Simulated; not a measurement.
`F[CH]([AlH2])[SiH3]` + `CCNC` → `CC[N](C)[AlH2]` + `FC[SiH3]`  (ligand exchange at the Al–C bond)

Calculated with an electronic-structure code (gas phase, PBE0-D4/def2-TZVP geometries, no zero-point term in ΔE). CBS: MP2 limit from def2 TZ/QZ plus the TZ coupled-cluster correction, frozen cores. DFT in def2-TZVPP. Each species was taken in one conformer, which may not be the lowest.

```csv
level,ΔE (kJ/mol)
BLYP-D4,-102.9
MP2/CBS(def2),-108.1
```

Task: What does CCSD(T)/CBS give? (Estimate.)

Result: Computed: -103.7 kJ/mol. The listed levels differ from it by 0.8, -4.4 kJ/mol.

Largest T1 diagnostic among the species: 0.012.

At CCSD(T), def2-SVP lies −5.7 kJ/mol from the extrapolated value and def2-TZVPP −2.8 kJ/mol. Leaving LDA and LC-ωPBE aside and taking each functional with its dispersion term where it has one, the values, not all of them listed here, spread over 6.7 kJ/mol, from BHLYP-D4 to PBE-D4. LDA lies −10.7 kJ/mol from PBE without D4. The D4 term adds −4.5 kJ/mol with B3LYP and −2.4 kJ/mol with PBE0; it sums over pairs of atoms, weighted by their polarisabilities, and B3LYP, whose exchange is more repulsive, gets the larger term.

B3LYP here is the variant with VWN-RPA as its local correlation; programs differ in this.

CCSD(T)/CBS has its own doubt, a few kJ/mol and more with outer-core shells, so smaller differences from it don't rank the levels.

Wall times of runs on species here (8 to 15 atoms): BLYP-D4/def2-TZVPP single point (4 runs), 1.4 to 3 s each; BHLYP-D4/def2-TZVPP single point (4 runs), 2.3 to 4.4 s each; CCSD(T)/def2-SVP single point (4 runs), 1.2 to 6 s each; PBE0-D4/def2-TZVP vibrational analysis (4 runs), 55 s to 3 min each. They ran on 2 to 4 threads of Arm Neoverse V1 or Arm Neoverse V2 (where recorded). Some hosts were shared with other jobs. The program was a development build.
